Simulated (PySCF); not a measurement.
`FC1(F)C=COC=C1`, C₅H₄F₂O

Geometry:
```tsv
atom	x (Å)	y (Å)	z (Å)
F1	-0.698	-1.969	-0.863
C2	-0.447	-1.023	0.111
F3	-0.884	-1.651	1.262
C4	1.011	-0.727	0.196
C5	1.467	0.514	0.051
O6	0.698	1.598	-0.181
C7	-0.632	1.396	-0.268
C8	-1.235	0.216	-0.143
H9	1.673	-1.556	0.379
H10	2.514	0.772	0.106
H11	-1.165	2.317	-0.454
H12	-2.303	0.114	-0.221
```

Computed with GIAO wB97X-D/pcSseg-1 magnetisability, rotational g tensor and spin-rotation constants, non-relativistic, gas phase (PySCF). Geometry: GFN2-xTB.

Q: Give the nuclear spin-rotation constants along the inertial axes (H = +C I·J) beside the isotropic shieldings.

A: Rotational constants 3.8900, 1.8080, 1.5740 GHz. A star marks the isotopologue with that one atom substituted, in its own axes.
```csv
atom,isotope,Caa (kHz),Cbb (kHz),Ccc (kHz),mean (kHz),σ (ppm)
F1,19F,3.006,3.269,2.344,2.873,235.2
F3,19F,3.008,3.270,2.348,2.875,235.0
H9,1H,-0.258,0.112,-0.198,-0.114,26.0
H10,1H,-0.159,0.067,-0.166,-0.086,24.7
H11,1H,-0.159,0.067,-0.167,-0.086,24.7
H12,1H,-0.258,0.112,-0.198,-0.115,26.0
C2,13C*,1.303,0.562,0.355,0.740,68.7
C4,13C*,1.063,0.789,0.222,0.692,75.5
C5,13C*,1.276,0.914,0.313,0.834,33.7
O6,17O*,-1.221,-0.543,-0.028,-0.597,137.8
```
For the geometry as given, no vibrational averaging.

Q: How do the rotational constants and the g tensor change when H9, H10, H11, H12 are replaced by deuterium?

A: Constants 3.4235, 1.7536, 1.4545 GHz; g -0.0349, -0.0304, -0.0022, against -0.0397, -0.0312, -0.0023 before.

The PySCF run behind this (12 atoms in its input) took 40 s of wall time on one thread of Arm Neoverse N1, with a peak memory of 0.76 GiB. The host was shared with other jobs.
